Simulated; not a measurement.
Isolated molecules relaxed with PBE0-D4/def2-TZVP; ΔE leaves out vibrations. CCSD(T)/CBS is the MP2 limit (def2-TZVPP, def2-QZVPP) plus CCSD(T) − MP2 in def2-TZVPP, frozen cores. This one scheme is used for every species. DFT in def2-TZVPP. B3LYP here is the variant with VWN-RPA as its local correlation; programs differ in this. One conformer a species, not always the lowest.

`CO[Si](F)(Cl)Cl` + H₂O → `CO[Si](O)(Cl)Cl` + H–F  (formal hydrolysis of the Si–F bond)

```
             level  ΔE (kcal/mol)  difference from CCSD(T)/CBS
            PBE-D4            7.6                         -0.4
           PBE0-D4            7.4                         -0.6
          B3LYP-D4            8.1                          0.1
           ωB97X-V            8.3                          0.3
           ωB97M-V            8.1                          0.1
            B2PLYP            8.6                          0.6
               PBE            8.3                          0.3
              PBE0            8.0                          0.0
             B3LYP            9.2                          1.2
     HF/def2-TZVPP            9.5                          1.5
    MP2/def2-TZVPP            7.2                         -0.8
SCS-MP2/def2-TZVPP            7.9                         -0.1
CCSD(T)/def2-TZVPP            7.8                         -0.2
     HF/def2-QZVPP            9.9                          1.9
     MP2/CBS(def2)            7.4                         -0.6
    CCSD/CBS(def2)            8.3                          0.3
       CCSD(T)/CBS            8.0                            0
```

Largest T1 diagnostic among the species: 0.010.

In def2-TZVPP, CCSD(T) changes the Hartree–Fock value by −1.8 kcal/mol (the triples alone add −0.3 kcal/mol) and MP2 changes it by −2.4 kcal/mol. The D4 term adds −1.1 kcal/mol with B3LYP and −0.6 kcal/mol with PBE0; it sums over pairs of atoms, weighted by their polarisabilities, and B3LYP, whose exchange is more repulsive, gets the larger term.

CCSD(T)/CBS has its own doubt, a few kJ/mol and more with outer-core shells, so smaller differences from it don't rank the levels.

Wall times of runs on species here (2 to 10 atoms): B97M-V/def2-TZVPP single point (3 runs), 0.45 to 4.8 s each on 2 to 4 threads; CCSD(T)/def2-QZVPP single point (2 runs), 0.75 to 1.4 s each on 2 threads; wB97M-V/def2-TZVPP single point (4 runs), 0.55 to 7 s each on 2 to 4 threads, plus one NVIDIA H100 GPU for one of the runs; PBE0-D4/def2-TZVP relaxation (4 runs), 0.76 to 23 s each on 2 to 4 threads, plus one NVIDIA H100 GPU for one of the runs. The processor was AMD EPYC 7R13 (where recorded). Some hosts and some GPUs were shared, and the program was a development build.
